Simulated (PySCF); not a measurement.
Excitation energy of At⁺ by level of theory

At⁺ [Xe] 4f14 5d10 6s2 6p4 (3P) → At⁺ [Xe] 4f14 5d10 6s1 6p4 7s1 (5P), as a difference of total energies. Calculation: PySCF 2.14, in aug-cc-pwCVDZ-PP with ECP60MDF (6s5p4d1f, 48 functions); scalar relativity through the core potential. Correlated levels: valence: 5s2 5p6 5d10 frozen; valence and next inner shell: nothing frozen outside the core potential. The calculations carry no spin-orbit coupling.

| method | excitation energy (eV) |
| --- | --- |
| UHF | 21.480 |
| LDA | 22.630 |
| PBE | 22.275 |
| PBE0 | 22.350 |
| r2SCAN | 22.456 |
| PBEsol | 22.384 |
| BP86 | 22.360 |
| MN15 | 22.897 |
| HSE06 | 22.347 |
| MP2 (valence) | 21.119 |
| SCS-MP2 (valence) | 21.177 |
| MP2 (valence and next inner shell) | 21.645 |
| SCS-MP2 (valence and next inner shell) | 21.579 |

Task: How much does correlation contribute at MP2 (valence and next inner shell)?

Result: 21.645 − (21.480) = 0.165 eV, measured against UHF.

Spin-orbit coupling is strong in these open shells (close to jj coupling). The scalar numbers leave it out and a first-order estimate fails, so it can dominate the gap to the real levels.

The upper state lies above the first ionisation limit, where it may autoionise and the basis confines it. A Rydberg-like electron needs more diffuse functions than a valence basis has.

The promoted electron is Rydberg-like, and one or two diffuse shells describe it only roughly, which tends to raise the upper state.
